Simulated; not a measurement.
Consider the formal exchange of groups at a C–N bond: `N=C(N)O[SiH3]` + SiH₄ → `N=C([SiH3])O[SiH3]` + NH₃.

Isolated molecules relaxed with PBE0-D4/def2-TZVP; ΔE leaves out vibrations. CCSD(T)/CBS adds triple-zeta CCSD(T) − MP2 to the extrapolated MP2 energy (def2 sets, frozen cores). This one scheme is used for every species. Functionals use def2-TZVPP. B3LYP here is the variant with VWN-RPA as its local correlation; programs differ in this. One conformer a species, not always the lowest.

(1) Is it downhill or uphill in electronic energy at CCSD(T)/CBS, and by how much? (An estimate is asked.)

(2) What do these levels give: B3LYP-D4, B2PLYP, PBE, SCS-MP2/def2-TZVPP, CCSD/def2-TZVPP, HF/CBS(def2)? (Estimate.)

Largest T1 diagnostic among the species: 0.014.

Results:

(1) The calculation gave: Downhill: ΔE = -3.2 kcal/mol.

(2) Computed: B3LYP-D4 -0.9, B2PLYP -1.0, PBE -0.6, SCS-MP2/def2-TZVPP -2.0, CCSD/def2-TZVPP -1.5, HF/CBS(def2) 3.0 kcal/mol.

From PBE to PBE0 (25 % exact exchange), in def2-TZVPP and without D4, ΔE moves by +1.2 kcal/mol. In def2-TZVPP, CCSD(T) changes the Hartree–Fock value by −5.4 kcal/mol (the triples alone add −0.7 kcal/mol) and MP2 changes it by −5.6 kcal/mol. The D4 term adds −1.0 kcal/mol with B3LYP and −0.6 kcal/mol with PBE0; it sums over pairs of atoms, weighted by their polarisabilities, and B3LYP, whose exchange is more repulsive, gets the larger term.

Wall times of runs on species here (4 to 12 atoms): PBE0-D4/def2-TZVPP single point (4 runs), 0.45 to 3.7 s each; B3LYP-D4/def2-TZVPP single point (4 runs), 0.65 to 6 s each; PBE0-D4/def2-TZVP relaxation (4 runs), 2 to 36 s each; CCSD(T)/def2-TZVPP single point (4 runs), 1 s to 3.4 min each. They ran on 2 to 4 threads of various AMD EPYC, Arm Neoverse and Intel Xeon processors (where recorded). Some hosts were shared with other jobs. The program was a development build.
